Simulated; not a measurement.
Results of a calculation; reference values are marked as such.
Problem. These are the eigenvalues of the occupied orbitals of an atom or ion with whole-number occupations (Ry). Level of theory: non-relativistic Kohn-Sham, TPSS, spin-polarised, spherical densities, point nucleus; meta-GGA in the generalised Kohn-Sham scheme (a radial shooting solver on a logarithmic mesh with Libxc functionals).

| orbital | eigenvalue |
|---|---|
| 1s down | -8089.929 |
| 1s up | -8089.929 |
| 2s up | -1431.403 |
| 2s down | -1431.403 |
| 2p up | -1387.177 |
| 2p down | -1387.177 |
| 3s up | -380.5444 |
| 3s down | -380.5225 |
| 3p up | -358.7860 |
| 3p down | -358.7660 |
| 3d up | -318.2783 |
| 3d down | -318.2636 |
| 4s up | -112.5926 |
| 4s down | -112.5876 |
| 4p up | -102.3799 |
| 4p down | -102.3736 |
| 4d up | -83.35615 |
| 4d down | -83.34639 |
| 4f up | -56.95985 |
| 4f down | -56.94157 |
| 5s up | -39.10543 |
| 5s down | -39.03613 |
| 5p up | -34.95071 |
| 5p down | -34.87728 |
| 5d up | -27.54541 |
| 5d down | -27.46451 |
| 5f up | -18.44741 |
| 6s up | -18.02277 |
| 6s down | -17.94535 |
| 7f up | -6.79901 |

Which element is it, and in what charge state? The configuration may be excited. Open shells, if any, are filled with parallel spins first.

Solution. Z = 96, curium, charge +14: Cm14+ in [Hg] 5f1 7f1. The list shows which subshells hold electrons but not how many an open one holds; the 1s level, -4045 hartree, gives Z - s = 89.9 by -(Z - s)^2/2, which with screening narrows Z to a few neighbours, and the depths of the outer levels then fix element, charge and occupations together.

Run time: the calculation behind this needed 0.18 s on one thread (processor not recorded).
